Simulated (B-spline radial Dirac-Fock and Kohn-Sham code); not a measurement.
**Po⁵²⁺: eigenvalues, ΔSCF and the reference**

System: the Po⁵²⁺ ion, 1s2 2s2 2p6 3s2 3p6 3d10 4s2 4p2.

The density-functional columns are spherical, spin-unpolarised Dirac-Kohn-Sham results without Breit or QED terms: −ε is minus the orbital energy of the initial state and ΔSCF the difference of two total energies. The reference in the last column comes from multi-electron Dirac-Fock with separately optimised hole states, Breit and Lamb-shift corrections added in first order. All numbers are from a radial finite-basis atomic code, in eV; a selection of levels is shown. The Kohn-Sham columns are given as differences from the reference. For the 1s level of heavy atoms much of the gap between ΔSCF and the reference is the Breit and QED part, -537.2 eV here; for other levels the error of the functional can be larger.

| level | LDA −ε − DF | LDA ΔSCF − DF | Dirac-Fock |
| --- | --- | --- | --- |
| 1s | -178.0 | +527.9 | 96026.2 |
| 2s | -208.6 | -46.0 | 19819.3 |
| 2p1/2 | -146.6 | +54.4 | 19132.7 |
| 2p3/2 | -171.8 | -1.3 | 16695.4 |
| 3s | -123.0 | -54.9 | 6898.3 |
| 3p1/2 | -98.1 | -26.0 | 6596.5 |
| 3p3/2 | -96.9 | -30.9 | 6019.2 |
| 3d3/2 | -71.3 | +4.5 | 5550.2 |
| 3d5/2 | -73.7 | +0.1 | 5428.9 |
| 4s | -24.9 | +10.0 | 3321.0 |
| 4p | -26.3 | +7.6 | 3070.3 |

Values without a named source are computed, but for edge energies of neutral atoms, which are taken from tables.
